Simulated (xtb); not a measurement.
CH$_{2}$Cl, charge +1, singlet, from a rough starting geometry (a state made from the parent by changing its charge); GFN2-xTB run with xtb.

xtb was given this input:
```
$ xtb mol.xyz --gfn 2 --chrg 1 --opt vtight --json

# file mol.xyz
4

C     -0.05712386    -0.02247766     0.01293465
Cl     1.48242091     0.02248469     0.06349560
H     -0.66863856     0.99497377    -0.00882269
H     -0.65044175    -0.88492449     0.00758979
```

Output, abridged:

```
   ID    Z sym.   atoms
    1    6 C      1
    2   17 Cl     2
    3    1 H      3, 4

           -------------------------------------------------
          |                Calculation Setup                |
           -------------------------------------------------

           -------------------------------------------------
          |                 G F N 2 - x T B                 |
           -------------------------------------------------

          ...................................................
          :                      SETUP                      :
          :.................................................:
          :  # basis functions                  16          :
          :  # atomic orbitals                  15          :
          :  # shells                            7          :
          :  # electrons                        12          :
          :  max. iterations                   250          :
          :  Hamiltonian                  GFN2-xTB          :
          :  restarted?                      false          :
          :  GBSA solvation                  false          :
          :  PC potential                    false          :
          :  electronic temp.          300.0000000     K    :
          :  accuracy                    1.0000000          :
          :  -> integral cutoff          0.2500000E+02      :
          :  -> integral neglect         0.1000000E-07      :
          :  -> SCF convergence          0.1000000E-05 Eh   :
          :  -> wf. convergence          0.1000000E-03 e    :
          :  Broyden damping             0.4000000          :
          :  net charge                          1          :
          :  unpaired electrons                  0          :
          ...................................................

 iter      E             dE          RMSdq      gap      omega  full diag
   1     -7.0790846 -0.707908E+01  0.924E+00    1.62       0.0  T
   2     -7.1134044 -0.343197E-01  0.767E+00    2.95       1.0  T
   3     -7.1862907 -0.728863E-01  0.368E+00    2.12       1.0  T
   4     -7.1866751 -0.384468E-03  0.425E-01    2.01       1.0  T
   5     -7.1867851 -0.109988E-03  0.331E-01    2.08       1.0  T
   6     -7.1869448 -0.159669E-03  0.185E-01    2.06       1.0  T
   7     -7.1869730 -0.281841E-04  0.123E-01    2.08       1.0  T
   8     -7.1870020 -0.290861E-04  0.562E-02    2.06       1.0  T
   9     -7.1870077 -0.566137E-05  0.328E-03    2.07      15.2  T
  10     -7.1870077 -0.623341E-08  0.133E-03    2.07      37.5  T
  11     -7.1870077 -0.218476E-08  0.512E-04    2.07      97.6  T
  12     -7.1870077 -0.154662E-09  0.337E-04    2.07     148.2  T

   *** convergence criteria satisfied after 12 iterations ***

         :::::::::::::::::::::::::::::::::::::::::::::::::::::
         ::                     SUMMARY                     ::
         :::::::::::::::::::::::::::::::::::::::::::::::::::::
         :: total energy              -7.132186224508 Eh    ::
         :: gradient norm              0.087178155872 Eh/a0 ::
         :: HOMO-LUMO gap              2.067050027377 eV    ::
         ::.................................................::
         :: SCC energy                -7.187007707788 Eh    ::
         :: -> isotropic ES            0.141291749759 Eh    ::
         :: -> anisotropic ES         -0.015222254256 Eh    ::
         :: -> anisotropic XC          0.003884404914 Eh    ::
         :: -> dispersion             -0.000783277212 Eh    ::
         :: repulsion energy           0.054821483281 Eh    ::
         :: add. restraining           0.000000000000 Eh    ::
         :: total charge               1.000000000000 e     ::
         :::::::::::::::::::::::::::::::::::::::::::::::::::::

      -----------------------------------------------------------
     |                   =====================                   |
     |                        A N C O P T                        |
[...]
 * total energy  :    -7.1378917 Eh     change       -0.8757916E-03 Eh
 * total energy  :    -7.1380061 Eh     change       -0.1144131E-03 Eh
 * total energy  :    -7.1380544 Eh     change       -0.4833745E-04 Eh
 * total energy  :    -7.1380602 Eh     change       -0.5799536E-05 Eh
 * total energy  :    -7.1380616 Eh     change       -0.1402171E-05 Eh
 * total energy  :    -7.1380621 Eh     change       -0.4498712E-06 Eh
 * total energy  :    -7.1380624 Eh     change       -0.3208129E-06 Eh
 * total energy  :    -7.1380626 Eh     change       -0.2013330E-06 Eh
 * total energy  :    -7.1380628 Eh     change       -0.1614163E-06 Eh
 * total energy  :    -7.1380629 Eh     change       -0.1340848E-06 Eh
 * total energy  :    -7.1380630 Eh     change       -0.1049392E-06 Eh
 * total energy  :    -7.1380631 Eh     change       -0.7952218E-07 Eh
   *** GEOMETRY OPTIMIZATION CONVERGED AFTER 14 ITERATIONS ***
         :: total energy              -7.138063096184 Eh    ::
[...]
         :: -> anisotropic XC          0.003121814763 Eh    ::
         :: -> dispersion             -0.000779989720 Eh    ::
         :: repulsion energy           0.050325532978 Eh    ::
         :: add. restraining           0.000000000000 Eh    ::
         :: total charge               1.000000000000 e     ::
         :::::::::::::::::::::::::::::::::::::::::::::::::::::

           -------------------------------------------------
          |                Property Printout                |
           -------------------------------------------------

    * Orbital Energies and Occupations

         #    Occupation            Energy/Eh            Energy/eV
      -------------------------------------------------------------
         1        2.0000           -1.3303446             -36.2005
         2        2.0000           -0.9058271             -24.6488
         3        2.0000           -0.8231358             -22.3987
         4        2.0000           -0.8122752             -22.1031
         5        2.0000           -0.7951633             -21.6375
         6        2.0000           -0.7102838             -19.3278 (HOMO)
         7                         -0.6359002             -17.3037 (LUMO)
         8                         -0.3930261             -10.6948
         9                         -0.2934634              -7.9855
        10                         -0.2871293              -7.8132
        11                         -0.2868635              -7.8060
        12                         -0.2692844              -7.3276
        13                         -0.1384761              -3.7681
        14                         -0.0104392              -0.2841
        15                          0.1087556               2.9594
      -------------------------------------------------------------
                  HL-Gap            0.0743836 Eh            2.0241 eV
             Fermi-level           -0.6730920 Eh          -18.3158 eV

     #   Z          covCN         q      C6AA      α(0)
     1   6 C        2.741     0.079    26.212     8.383
     2  17 Cl       0.894     0.441    86.933    14.264
     3   1 H        0.924     0.240     0.917     1.497
     4   1 H        0.924     0.240     0.917     1.497

 Mol. C6AA /au·bohr⁶  :        267.450593
 Mol. C8AA /au·bohr⁸  :       8910.205928
 Mol. α(0) /au        :         25.641170

Wiberg/Mayer (AO) data.
largest (>0.10) Wiberg bond orders for each atom

 ---------------------------------------------------------------------------
     #   Z sym  total        # sym  WBO       # sym  WBO       # sym  WBO
 ---------------------------------------------------------------------------
     1   6 C    3.698 --     2 Cl   1.858     4 H    0.920     3 H    0.920
     2  17 Cl   1.899 --     1 C    1.858
     3   1 H    0.942 --     1 C    0.920
     4   1 H    0.942 --     1 C    0.920
 ---------------------------------------------------------------------------

Topologies differ in total number of bonds
Writing topology from bond orders to xtbtopo.mol

molecular dipole:
                 x           y           z       tot (Debye)
 q only:        0.637       0.049       0.069
   full:        1.113       0.047       0.097       2.842
molecular quadrupole (traceless):
                xx          xy          yy          xz          yz          zz
 q only:        3.455       0.033      -0.609       0.391      -0.008      -2.846
  q+dip:        5.343       0.061      -0.839       0.616      -0.014      -4.504
   full:        5.065       0.057      -2.007       0.519      -0.000      -3.058

optimized geometry written to: xtbopt.xyz

           -------------------------------------------------
          | TOTAL ENERGY               -7.138063096184 Eh   |
          | GRADIENT NORM               0.000290101499 Eh/α |
          | HOMO-LUMO GAP               2.024080373147 eV   |
           -------------------------------------------------

normal termination of xtb
```
